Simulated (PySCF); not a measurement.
Isomers of C3H11PSSi2.

All values: CAM-B3LYP/def2-SVPD (PySCF) at GFN2-xTB geometries, gas phase, one conformer each. Core orbitals are frozen in the response; Δα² is half the sum of the squared differences of the principal polarisabilities.

(1) Rank by HOMO–LUMO gap, highest first.
A. `[CH2:1]=[CH:2][CH2:3][SiH2:4][S:5][SiH2:6][PH2:7]` with C1–C2–C3–Si4 -15°, C2–C3–Si4–S5 -53°, C3–Si4–S5–Si6 -38°, Si4–S5–Si6–P7 -45°, S5–Si6–P7–H -165° and -72°
B. `[SiH3:1][Si@@H:2]([PH2:3])[CH:4]1[CH2:5][S:6][CH2:7]1` with Si1–Si2–P3–H -61° and 32°, Si1–Si2–C4–C5 53°, Si2–C4–C5–S6 -96°, C4–C5–S6–C7 -17°, C5–S6–C7–C4 17°, Si2–C4–C7–S6 95°
C. `[CH3:1][S:2]/[C:3]([SiH3:4])=[CH:5]/[SiH2:6][PH2:7]` with C1–S2–C3–Si4 -177°, C3–C5–Si6–P7 -70°, C5–Si6–P7–H -131° and 137°
D. `[PH2:1][SiH2:2][SiH2:3][C@@H:4]1[CH2:5][CH2:6][S:7]1` with H–P1–Si2–Si3 -161° and -68°, P1–Si2–Si3–C4 27°, Si2–Si3–C4–C5 166°, Si3–C4–C5–C6 -96°, C4–C5–C6–S7 -16°, C5–C6–S7–C4 13°, Si3–C4–S7–C6 105°
E. `[PH2:1][SiH2:2][S:3][SiH2:4][CH:5]1[CH2:6][CH2:7]1` with H–P1–Si2–S3 41° and -52°, P1–Si2–S3–Si4 167°, Si2–S3–Si4–C5 -177°, S3–Si4–C5–C6 119°
F. `[CH2:1]=[CH:2][S:3][CH2:4][SiH2:5][PH:6][SiH3:7]` with C1–C2–S3–C4 0°, C2–S3–C4–Si5 73°, S3–C4–Si5–P6 -140°, C4–Si5–P6–Si7 -162°

(2) Rank by mean static polarisability, lowest first.
A. `[PH2:1][SiH2:2][C@H:3]1[CH2:4][S:5][CH2:6][SiH2:7]1` with H–P1–Si2–C3 173° and 80°, P1–Si2–C3–C4 175°, Si2–C3–C4–S5 172°, C3–C4–S5–C6 -50°, C4–S5–C6–Si7 34°, S5–C6–Si7–C3 -14°
B. `[CH2:1]=[CH:2][S:3][CH2:4][SiH2:5][PH:6][SiH3:7]` with C1–C2–S3–C4 0°, C2–S3–C4–Si5 73°, S3–C4–Si5–P6 -140°, C4–Si5–P6–Si7 -162°
C. `[PH2:1][Si@H:2]1[CH2:3][CH2:4][CH2:5][SiH2:6][S:7]1` with H–P1–Si2–C3 174° and 81°, P1–Si2–C3–C4 57°, Si2–C3–C4–C5 72°, C3–C4–C5–Si6 -71°, C4–C5–Si6–S7 58°
D. `[CH3:1][S:2]/[C:3]([SiH3:4])=[CH:5]/[SiH2:6][PH2:7]` with C1–S2–C3–Si4 -177°, C3–C5–Si6–P7 -70°, C5–Si6–P7–H -131° and 137°
E. `[CH2:1]=[C:2]([SiH2:3][SiH2:4][PH2:5])[S:6][CH3:7]` with C1–C2–Si3–Si4 -110°, C2–Si3–Si4–P5 159°, Si3–Si4–P5–H 160° and 67°, C1–C2–S6–C7 5°
F. `[SiH3:1][Si@@H:2]([PH2:3])[CH:4]1[CH2:5][S:6][CH2:7]1` with Si1–Si2–P3–H -61° and 32°, Si1–Si2–C4–C5 53°, Si2–C4–C5–S6 -96°, C4–C5–S6–C7 -17°, C5–S6–C7–C4 17°, Si2–C4–C7–S6 95°

(3) Rank by dipole moment, lowest first.
A. `[PH2:1][SiH2:2][S:3][SiH2:4][CH:5]1[CH2:6][CH2:7]1` with H–P1–Si2–S3 41° and -52°, P1–Si2–S3–Si4 167°, Si2–S3–Si4–C5 -177°, S3–Si4–C5–C6 119°
B. `[PH2:1][Si@H:2]1[CH2:3][CH2:4][CH2:5][SiH2:6][S:7]1` with H–P1–Si2–C3 174° and 81°, P1–Si2–C3–C4 57°, Si2–C3–C4–C5 72°, C3–C4–C5–Si6 -71°, C4–C5–Si6–S7 58°
C. `[PH2:1][SiH2:2][C@H:3]1[CH2:4][S:5][CH2:6][SiH2:7]1` with H–P1–Si2–C3 173° and 80°, P1–Si2–C3–C4 175°, Si2–C3–C4–S5 172°, C3–C4–S5–C6 -50°, C4–S5–C6–Si7 34°, S5–C6–Si7–C3 -14°
D. `[SiH3:1][Si@@H:2]([PH2:3])[CH:4]1[CH2:5][S:6][CH2:7]1` with Si1–Si2–P3–H -61° and 32°, Si1–Si2–C4–C5 53°, Si2–C4–C5–S6 -96°, C4–C5–S6–C7 -17°, C5–S6–C7–C4 17°, Si2–C4–C7–S6 95°

## Answers

(1) E (9.24 eV), A (9.01 eV), B (8.48 eV), F (8.25 eV), D (8.07 eV), C (7.67 eV).

(2) C (19.20 Å³), A (19.66 Å³), F (20.05 Å³), B (20.74 Å³), D (21.07 Å³), E (21.29 Å³).

(3) D (0.94 D), C (1.45 D), A (1.61 D), B (2.16 D).

All values together:

```csv
SMILES,μ (D),HOMO (eV),LUMO (eV),α (Å³),Δα (Å³)
P[SiH2][SiH2][C@@H]1CCS1,1.59,-7.63,0.44,19.98,5.06
[SiH3][Si@@H](P)C1CSC1,0.94,-7.84,0.64,20.05,4.96
C=C([SiH2][SiH2]P)SC,1.75,-7.65,0.53,21.29,9.04
P[SiH2][C@H]1CSC[SiH2]1,1.45,-7.68,0.75,19.66,6.82
P[Si@H]1CCC[SiH2]S1,2.16,-8.15,0.88,19.20,3.00
CS/C([SiH3])=C/[SiH2]P,1.49,-7.61,0.07,21.07,8.03
C=CC[SiH2]S[SiH2]P,1.59,-8.31,0.69,19.70,3.27
P[SiH2]S[SiH2]C1CC1,1.61,-8.40,0.84,20.45,11.30
C=CSC[SiH2]P[SiH3],1.00,-7.48,0.77,20.74,8.35
```

Conformers: `[PH2:1][SiH2:2][SiH2:3][C@@H:4]1[CH2:5][CH2:6][S:7]1` with H–P1–Si2–Si3 -161° and -68°, P1–Si2–Si3–C4 27°, Si2–Si3–C4–C5 166°, Si3–C4–C5–C6 -96°, C4–C5–C6–S7 -16°, C5–C6–S7–C4 13°, Si3–C4–S7–C6 105°; `[SiH3:1][Si@@H:2]([PH2:3])[CH:4]1[CH2:5][S:6][CH2:7]1` with Si1–Si2–P3–H -61° and 32°, Si1–Si2–C4–C5 53°, Si2–C4–C5–S6 -96°, C4–C5–S6–C7 -17°, C5–S6–C7–C4 17°, Si2–C4–C7–S6 95°; `[CH2:1]=[C:2]([SiH2:3][SiH2:4][PH2:5])[S:6][CH3:7]` with C1–C2–Si3–Si4 -110°, C2–Si3–Si4–P5 159°, Si3–Si4–P5–H 160° and 67°, C1–C2–S6–C7 5°; `[PH2:1][SiH2:2][C@H:3]1[CH2:4][S:5][CH2:6][SiH2:7]1` with H–P1–Si2–C3 173° and 80°, P1–Si2–C3–C4 175°, Si2–C3–C4–S5 172°, C3–C4–S5–C6 -50°, C4–S5–C6–Si7 34°, S5–C6–Si7–C3 -14°; `[PH2:1][Si@H:2]1[CH2:3][CH2:4][CH2:5][SiH2:6][S:7]1` with H–P1–Si2–C3 174° and 81°, P1–Si2–C3–C4 57°, Si2–C3–C4–C5 72°, C3–C4–C5–Si6 -71°, C4–C5–Si6–S7 58°; `[CH3:1][S:2]/[C:3]([SiH3:4])=[CH:5]/[SiH2:6][PH2:7]` with C1–S2–C3–Si4 -177°, C3–C5–Si6–P7 -70°, C5–Si6–P7–H -131° and 137°; `[CH2:1]=[CH:2][CH2:3][SiH2:4][S:5][SiH2:6][PH2:7]` with C1–C2–C3–Si4 -15°, C2–C3–Si4–S5 -53°, C3–Si4–S5–Si6 -38°, Si4–S5–Si6–P7 -45°, S5–Si6–P7–H -165° and -72°; `[PH2:1][SiH2:2][S:3][SiH2:4][CH:5]1[CH2:6][CH2:7]1` with H–P1–Si2–S3 41° and -52°, P1–Si2–S3–Si4 167°, Si2–S3–Si4–C5 -177°, S3–Si4–C5–C6 119°; `[CH2:1]=[CH:2][S:3][CH2:4][SiH2:5][PH:6][SiH3:7]` with C1–C2–S3–C4 0°, C2–S3–C4–Si5 73°, S3–C4–Si5–P6 -140°, C4–Si5–P6–Si7 -162°.

Timing: 9 timed runs behind this (TDDFT CAM-B3LYP/def2-SVPD; inputs of 18 atoms) needed 1.9 to 3.3 min of wall time each (median 2.1 min), on one thread of various Arm Neoverse and Intel Xeon processors. The hosts were shared, so the times are rough.
